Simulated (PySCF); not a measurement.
CH2Cl3FSi, SMILES Cl[Si](CF)(Cl)Cl. Atoms are numbered in the order given.

```xyz
8

F      2.4294    -0.9746     0.0000
C      1.1396    -1.4695     0.0000
Si    -0.1060    -0.0533     0.0000
Cl     0.1351     1.1113     1.6749
Cl     0.1351     1.1113    -1.6749
Cl    -1.9865    -0.8970     0.0000
H      0.9809    -2.1002     0.8934
H      0.9809    -2.1002    -0.8934
```

Coordinates come from a B3LYP-D3(BJ)/def2-SVP optimisation. The values are those of a single conformer.

The numbers are results of B3LYP/def2-TZVP run with PySCF, not measurements.

ESP charges are fitted to the potential on shells at 1.4 to 2.0 van der Waals radii. Atomic charges (e):

```
atom    IAO  Mulliken  meta-Löwdin  ESP fit  Löwdin
----  -----  --------  -----------  -------  ------
F1    -0.32     -0.23        -0.31    -0.17    0.09
C2    -0.25     -0.04        -0.16    -0.02   -0.46
Si3    1.11      0.64         0.99     0.05   -0.68
Cl4   -0.28     -0.20        -0.26    -0.02    0.27
Cl5   -0.28     -0.20        -0.26    -0.02    0.27
Cl6   -0.30     -0.21        -0.27    -0.06    0.26
H7     0.16      0.12         0.13     0.12    0.13
H8     0.16      0.12         0.13     0.12    0.13
```

**Question.** Give the Mayer and Wiberg (Löwdin basis) orders of the bonds. (An estimate is asked for; the answer gives what the named calculation found.)

**Answer.** 
```tsv
bond	Mayer	Wiberg
F1–C2	0.96	1.67
C2–Si3	0.97	1.13
Si3–Cl4	1.20	1.85
Si3–Cl5	1.20	1.85
Si3–Cl6	1.18	1.82
C2–H7	0.93	0.89
C2–H8	0.93	0.89
```
